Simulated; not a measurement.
Candidate structures and what became of them. C2H9ClSi2, drawn as [SiH3][SiH2]CCCl. Multiplicity 1 throughout.

Start A:

```xyz
14

Si     2.0142     0.1991    -1.3407
Si     0.2950    -0.8796    -0.4058
C     -1.0538     0.3369     0.0759
C     -1.3512     0.3179     1.5752
Cl    -3.0507    -0.1226     1.8977
H      1.5531     0.9060    -2.5446
H      2.5595     1.1689    -0.3795
H      3.0564    -0.7700    -1.7100
H      0.7693    -1.5698     0.8025
H     -0.2364    -1.8741    -1.3493
H     -0.7489     1.3585    -0.2349
H     -1.9745     0.0642    -0.4816
H     -0.7025    -0.4401     2.0624
H     -1.1294     1.3048     2.0327
```
Charge 0, spin multiplicity 1.

Method: PBE0/def2-TZVP, restricted.

|  | start | first stationary point | final structure | point group; torsions Si1-Si2-C3-C4, Si2-C3-C4-Cl5, H6-Si1-Si2-C3 (°) | ΔE (kcal/mol) |
|---|---|---|---|---|---|
| A | torsions set: Si1-Si2-C3-C4 = -120 deg, Si2-C3-C4-Cl5 = -120 deg, H6-Si1-Si2-C3 = -60 deg | minimum | same bonds | C1; -62, -179, -59 | 0.0 |
| B | torsions set: Si1-Si2-C3-C4 = 0 deg, Si2-C3-C4-Cl5 = 180 deg, H6-Si1-Si2-C3 = -120 deg | minimum | same bonds | C1; -62, -179, -59 | 0.0 |
| C | torsions set: Si1-Si2-C3-C4 = -120 deg, Si2-C3-C4-Cl5 = 0 deg, H6-Si1-Si2-C3 = 180 deg | minimum | same bonds | C1; -47, -58, -179 | 0.8 |
| D | torsions set: Si1-Si2-C3-C4 = -60 deg, Si2-C3-C4-Cl5 = 60 deg, H6-Si1-Si2-C3 = 0 deg | minimum | same bonds | C1; -71, 62, -40 | 0.5 |
| E | torsions set: Si1-Si2-C3-C4 = 0 deg, Si2-C3-C4-Cl5 = -120 deg, H6-Si1-Si2-C3 = 60 deg | minimum | same bonds | C1; 62, 179, 59 | 0.0 |

ΔE is the electronic energy of the final structure above the lowest one found. Bonds are judged by distance (1.2 times the sum of covalent radii, 1.32 for bridging hydrogen, 1.5 where pieces are held stiffly; atoms across a flat four-ring of two O, N, S or halogen bridges, and doubly bridged s-block atoms, are not joined). A few starts can't show that the lowest structure is among them.
